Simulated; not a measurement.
Dy4+, 62 electrons, occupied as [Xe] 4f8 (the NIST ground configuration). Calculated with a radial shooting solver on a logarithmic mesh with Libxc functionals: Dirac Kohn-Sham, PBE, spin-unpolarised, spherical densities, finite nucleus; open shells fill j = l - 1/2 first; Fermi nuclear charge, rms radius 5.2218 fm.

Unscreened Slater integrals over Kohn-Sham orbitals (eV). Large and small components are both included.

\begin{tabular}{lr}
integral & value \\ \hline
F0(4f7/2,4f7/2) & 32.795 \\
F2(4f7/2,4f7/2) & 15.636 \\
F4(4f7/2,4f7/2) & 9.8182 \\
F6(4f7/2,4f7/2) & 7.0655 \\
F0(4f7/2,4f5/2) & 32.984 \\
F2(4f7/2,4f5/2) & 15.730 \\
F4(4f7/2,4f5/2) & 9.8780 \\
G2(4f7/2,4f5/2) & 15.690 \\
G4(4f7/2,4f5/2) & 9.8542 \\
G6(4f7/2,4f5/2) & 7.0920 \\
F0(4f7/2,5p3/2) & 20.330 \\
F2(4f7/2,5p3/2) & 6.9000 \\
G2(4f7/2,5p3/2) & 3.3543 \\
G4(4f7/2,5p3/2) & 2.6510 \\
F0(4f7/2,5p1/2) & 21.302 \\
G4(4f7/2,5p1/2) & 3.0532 \\
F0(4f5/2,4f5/2) & 33.175 \\
F2(4f5/2,4f5/2) & 15.826 \\
F4(4f5/2,4f5/2) & 9.9399 \\
F0(4f5/2,5p3/2) & 20.372 \\
F2(4f5/2,5p3/2) & 6.8490 \\
G2(4f5/2,5p3/2) & 3.2808 \\
G4(4f5/2,5p3/2) & 2.6016 \\
F0(4f5/2,5p1/2) & 21.351 \\
G2(4f5/2,5p1/2) & 3.8439 \\
F0(5p3/2,5p3/2) & 16.878 \\
F2(5p3/2,5p3/2) & 9.1585 \\
F0(5p3/2,5p1/2) & 17.342 \\
G2(5p3/2,5p1/2) & 9.3013 \\
F0(5p1/2,5p1/2) & 17.863 \\
\end{tabular}

Cost: the calculation behind this needed 0.19 s of wall time on one thread of Arm Neoverse N1. The host was shared, so the time is rough.
